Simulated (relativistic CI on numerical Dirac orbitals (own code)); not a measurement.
## Mt⁷⁷⁺: sensitivity of the levels to the model

Base calculation: Dirac-Coulomb-Breit CI, separate exchange-only KLI orbitals for each configuration, a model potential for QED, unscaled Slater integrals.

Configurations in the expansion (outside the closed core [Ar] 3d10): 4s2.4p2, 4s2.4p.4d, 4s.4p3, 4s2.4d2, 4s2.4p.4f, 4p4, 4s.4p2.4d, 4s2.4f2, 4s.4p2.4f, 4p2.4d2, 4s2.4d.4f, 4s.4p.4d2, 4p3.4d, 4p2.4f2, 4s.4p.4d.4f, 4p3.4f, 4s.4p.4f2, 4s2.4d.5s, 4s2.4p.5s, 4p2.4d.4f, 4s2.4f.5s, 4s2.4p.5p, 4s.4p.4d.5s, 4p3.5s, 4s2.4p.5d, 4s.4p2.5s, 4s.4p.4f.5s, 4s2.4p.5f, 4s2.4p.5g, 4p2.4d.5s, 4s2.5s2, 4s.4p2.5p, 4p2.4f.5s, 4s.4p2.5d, 4s2.4p.6s, 4s.4p2.5f. Levels of other configurations are missing.

The lowest level and the first level of each name with at least 55 % of one term (blank where a level has no safe partner in the second run):

| Level | Base (eV) | Shift (eV) |
| --- | --- | --- |
| 4s2.4p2 3P_0 | 0.00 | 0.00 |
| 4s2.4p2 3P_1 | 805.05 | +7.86 |
| 4s2.4p2 1D_2 | 811.87 | +8.09 |
| 4s2.4p.4d 3F°_2 | 1087.75 | +9.26 |
| 4s2.4p.4f 3G_3 | 1552.61 | +12.92 |
| 4s2.4p2 3P_2 | 1623.69 | +15.64 |
| 4s2.4p2 1S_0 | 1638.93 | +15.41 |
| 4s.4p3 3D°_3 | 1819.43 | +10.52 |
| 4s.4p3 3P°_0 | 1827.33 | +10.11 |
| 4s.4p3 1D°_2 | 1844.06 | +10.77 |
| 4s2.4p.4d 3P°_0 | 1926.09 | +16.47 |
| 4p4 3P_2 | 2044.40 | +5.21 |
| 4s2.4p.4d 3F°_4 | 2052.32 | +19.49 |
| 4s.4p2.4d 5D_0 | 2080.60 | +10.40 |
| 4s2.4p.4d 3D°_3 | 2082.29 | +19.34 |
| 4s2.4p.4d 1P°_1 | 2088.56 | +19.00 |
| 4s.4p2.4d 3F_2 | 2114.12 | +11.66 |
| 4s.4p2.4d 3P_0 | 2153.30 | +11.43 |
| 4s2.4d2 3F_2 | 2223.03 | +17.77 |
| 4s2.4d2 3P_0 | 2240.00 | +17.34 |
| 4s.4p2.4d 3G_5 | 2244.48 | +14.43 |

At this charge energies of transitions that change n are usually good to better than 1 %, and those within a shell (Δn = 0) to a few per cent.

Task: One thing was changed in a second run, which moved the levels as shown. Which?
A. P86 correlation estimate
B. configuration mixing switched off
C. QED terms removed
D. Breit term removed

Result: D. Breit term removed. The Breit term mainly narrows fine-structure intervals, so removing it widens them.

LS names give the leading component of a level, which can be under half, so a name can repeat, a term be missing and a line seem to break the LS rules.

Timing: of two timed runs behind this, the shorter took 1.8 s of wall time and the longer 3.4 s, on one thread (processor not recorded).
